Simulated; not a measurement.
The numbers below are computed, except where a source is named.
All-electron atom: the silicon ion Si+ in [Ne] 3s2 3p1. Code: a radial shooting solver on a logarithmic mesh with Libxc functionals. Model: Dirac Kohn-Sham, HCTH/407, spin-unpolarised, spherical densities, point nucleus; open shells are shared between the two j in proportion to 2j + 1.

Normalised radial functions P(r) = r R(r) (large component), r in bohr:

```
   r/bohr * 2p3/2 (the largest magnitude, 1.31, reaches the edge; | marks zero)
 0.005345 *
 0.007016 *
 0.009136 *
  0.01199 *
  0.01574 |*
   0.0205 |*
   0.0269 | *
  0.03503 |   *
  0.04598 |     *
  0.05987 |        *
  0.07859 |            *
   0.1023 |                  *
   0.1343 |                          *
   0.1763 |                                   *
   0.2296 |                                            *
   0.3013 |                                                   *
   0.3924 |                                                      *
    0.515 |                                                  *
   0.6707 |                                         *
   0.8803 |                            *
    1.146 |               *
    1.505 |      *
    1.975 | *
    2.572 *
    3.375 *
    4.395 *
    5.769 *
    7.512 *
     9.86 *
    12.84 *
    16.85 *
```

2p3/2: eigenvalue -106.24 eV, 0 radial nodes, <r> = 0.535 bohr, 90 % of the charge inside 0.898 bohr.

The calculation behind this took 0.08 s (wall time) on one thread (processor not recorded).
